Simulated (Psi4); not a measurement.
MP2, SCS-MP2 and SOS-MP2 from spin components

System: CH₆FNSi, singlet, at a GFN2-xTB geometry. Level: Psi4 with MP2/STO-3G. Sums are taken with unrounded values, so a last digit can differ.

Here is a job for Psi4.
```
memory 2 GB

molecule {
0 1
Si   -0.14455069   -0.30873114   -0.17759945
C     1.44407506    0.39318333   -0.91772686
N    -1.26817076    0.97226702    0.02594522
F     0.12125852   -0.81327642    1.33234470
H    -0.60496721   -1.52175803   -0.85019225
H     1.29957394    0.71300355   -1.94486486
H     1.79651479    1.24991237   -0.35065422
H     2.23420189   -0.35149651   -0.91600640
H    -1.52337383    1.55104041   -0.75534691
H    -2.05682175    0.83605275    0.63709939
}

set {
  basis sto-3g
  freeze_core true
}

energy('mp2')
print_variables()
```

It gave an SCF energy of -478.328851 Eh, a same-spin correlation energy of -0.016125 Eh and an opposite-spin one of -0.127523 Eh.

Work out the MP2, SCS-MP2 (6/5 and 1/3) and SOS-MP2 (1.3 and 0) correlation and total energies.

MP2: -0.127523 + (-0.016125) = -0.143648 Eh, total -478.472499 Eh, as the program printed. SCS-MP2: 1.2 × (-0.127523) + (-0.016125)/3 = -0.158403 Eh, total -478.487253 Eh. SOS-MP2: 1.3 × (-0.127523) = -0.165780 Eh, total -478.494631 Eh. Opposite spins carry 89 % of the MP2 correlation; same-spin pairs are already kept apart by exchange.
